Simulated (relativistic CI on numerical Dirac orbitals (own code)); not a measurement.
# One change at a time: Ac⁴⁹⁺

Base calculation: Dirac-Coulomb-Breit CI, orbitals from a KLI potential per configuration, QED by a radiative potential, unscaled Slater integrals.

Configurations in the expansion (outside the closed core [Ar] 3d10): 4s2.4p6.4d4, 4s2.4p6.4d3.4f, 4s2.4p5.4d5, 4s2.4p5.4d4.4f, 4s.4p6.4d5, 4s.4p6.4d4.4f, 4s2.4p6.4d3.5s, 4s2.4p6.4d2.4f.5s, 4s2.4p6.4d3.5p, 4s2.4p6.4d3.5d, 4s2.4p5.4d4.5s, 4p6.4d5.4f, 4s2.4p6.4d3.5f, 4s.4p6.4d3.4f.5s, 4s2.4p6.4d2.5s.5p, 4s2.4p6.4d3.6s, 4s2.4p6.4d3.6p, 4p6.4d5.5p, 4p6.4d6, 4p5.4d7, 4p5.4d6.4f, 4s2.4p6.4d2.5s2, 4s2.4p6.4d.4f.5s2, 4s2.4p5.4d2.4f.5s2, 4s.4p6.4d2.4f.5s2. Double excitations out of closed p, d and f shells are left out; levels of such configurations are missing from the list, as are those of other unlisted configurations, and high levels can miss mixing partners. These lack a partner that the ground configuration has and come out too high: 4s2.4p5.4d4.5s.

Variants: (1) valence Slater integrals scaled by 0.9; (2) Breit term removed; (3) configuration mixing switched off. Shifts of the energy above 4s2.4p6.4d4 3P_0, in cm⁻¹, for the lowest level and the first level of each name with at least 55 % of one term (blank where a level changes its place among those of its configuration and J or its character, or is not in the variant):

```csv
Level,Base,Δ(1),Δ(2),Δ(3)
4s2.4p6.4d4 3P_0,0,0,0,0
4s2.4p6.4d4 5D_1,350682,+4433,+7327,+1771
4s2.4p6.4d4 5D_0,741838,+4633,+14177,+2768
4s2.4p6.4d4 3H_5,778526,+761,+17811,+6589
4s2.4p6.4d4 3G_5,1181155,+56,+24972,+6375
4s2.4p6.4d4 3P_1,1292370,-11399,+21220,+694
4s2.4p6.4d4 1G_4,1297104,-12275,+23484,+821
```

At this charge energies of transitions that change n are usually good to better than 1 %, and those within a shell (Δn = 0) to a few per cent.

Ionisation energy from the two ground configurations alone: base 2762.03 eV; Breit term removed 2764.52 eV. The NIST ASD value (theoretical) is 2762 eV.

LS names give the leading component of a level, which can be under half, so a name can repeat, a term be missing and a line seem to break the LS rules.

Run times: 4 timed runs behind this took 9.3 to 12 s of wall time each, on one thread of Arm Neoverse V2. The hosts were shared with other jobs.
